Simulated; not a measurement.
The numbers below are computed, except where a source is named.
Neutral copernicium, 112 electrons, occupied as [Rn] 5f14 6d10 7s1 6f1 (a chosen configuration; the ground configuration is not known). Code: a radial shooting solver on a logarithmic mesh with Libxc functionals. Model: scalar-relativistic Kohn-Sham, B86b exchange with PBE correlation, spin-unpolarised, spherical densities, point nucleus.

Radial electron density D(r) = 4 pi r^2 rho(r):

r (bohr),D(r) (e/bohr)
0.0005377,39.20
0.0006463,47.20
0.0007769,56.53
0.0009413,67.77
0.001131,80.02
0.00136,93.61
0.001635,108.3
0.001965,123.7
0.002362,139.0
0.002862,154.0
0.00344,166.0
0.004135,174.4
0.004971,178.0
0.005975,176.2
0.007182,169.2
0.008702,158.9
0.01046,149.9
0.01257,147.2
0.01511,155.2
0.01817,175.3
0.02184,202.8
0.02625,226.9
0.0318,235.0
0.03823,221.4
0.04595,197.5
0.05523,185.3
0.06639,199.1
0.0798,226.0
0.09669,231.6
0.1162,200.6
0.1397,165.0
0.1679,162.7
0.2019,180.8
0.2426,170.4
0.294,120.5
0.3534,80.79
0.4248,73.85
0.5106,75.98
0.6137,64.62
0.7377,45.96
0.8939,31.47
1.074,23.22
1.291,16.99
1.552,11.54
1.866,7.155
2.243,3.980
2.696,1.913
3.267,0.7236
3.927,0.2223
4.72,0.05142
5.673,0.01037
6.819,0.006305
8.197,0.01309
9.932,0.02851
11.94,0.05114
14.35,0.07463
17.25,0.08124
20.73,0.05812
24.92,0.02112
30.2,0.004280
36.3,0.0005399

D(r) has 6 maxima, at r = 0.00513, 0.0308, 0.0907, 0.213, 0.491, 16.6 bohr, and minima at 0.0122, 0.0552, 0.154, 0.405, 6.50 bohr, inside which lie 1.78, 10.51, 30.17, 62.79, 111.00 electrons.

Cost: the run behind this took 0.37 s of wall time on one thread (processor not recorded).
